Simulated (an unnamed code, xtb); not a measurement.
Ligand exchange: C2H3F + SiH(SiH3)F2 → C2H6Si + SiHF3

Species: C2H3F `C=CF`, singlet; SiH(SiH3)F2, singlet; C2H6Si (vinylsilane) `C=C[SiH3]`, singlet; SiHF3 `F[SiH](F)F`, singlet. The partners trade F for SiH3: C–F and Si–SiH3 bonds give way to C–SiH3 and Si–F.

Shapes, held fixed at every level: PBE0-D4/def2-TZVP. Programs: unnamed code, xtb 6.7.1. The zero-point and thermal change to 298 K, harmonic and unscaled (PBE0-D4/def2-TZVP), is +1.6 kJ/mol.

```csv
level,kind,ΔH(298 K) (kJ/mol),less CCSD(T)/CBS estimate,core time (sum over the molecules)
GFN1-xTB,semi-empirical,-212.9,+32.7,–
PBE-D4/def2-TZVPP,GGA,-203.1,+42.5,15 s
B3LYP-D4/def2-TZVPP,global hybrid,-226.3,+19.3,22 s
BHLYP-D4/def2-TZVPP,global hybrid,-239.5,+6.1,15 s
wB97X-V/def2-TZVPP,range-separated hybrid,-224.8,+20.8,44 s
B2PLYP/def2-TZVPP,double hybrid,-239.0,+6.6,27 s
MP2/def2-SVP,perturbation theory,-233.1,+12.5,–
CCSD/def2-SVP,coupled cluster or CI,-218.7,+26.9,–
CCSD(T)/CBS estimate,coupled cluster or CI,-245.6,0.0,6 min
```

The highest level, CCSD(T)/CBS estimate, gives ΔH(298 K) = -245.6 kJ/mol; the levels span -245.6 to -203.1. The column of differences is taken from that level and isn't an error. No measured value is set beside it here. The CBS estimate extrapolates MP2 from def2-TZVPP and def2-QZVPP and adds CCSD(T) − MP2 in the triple-zeta set, cores frozen. CCSD(T)/CBS estimate lies outside the range of all other levels here, so it shouldn't be taken on trust. Core time is wall time times threads, on shared x86 and Arm servers, and rough.

Time and hardware: 45 of the runs behind this, on 1 to 2 threads of various Arm Neoverse and Intel Xeon processors (where recorded). Among them: PBE0-D4/def2-TZVP vibrational analysis in the unnamed code (4 runs, 5 to 9 atoms), 30 s to 1.9 min each on 2 threads. The times give a sense of scale. Some hosts were shared, and the unnamed code was a development build.
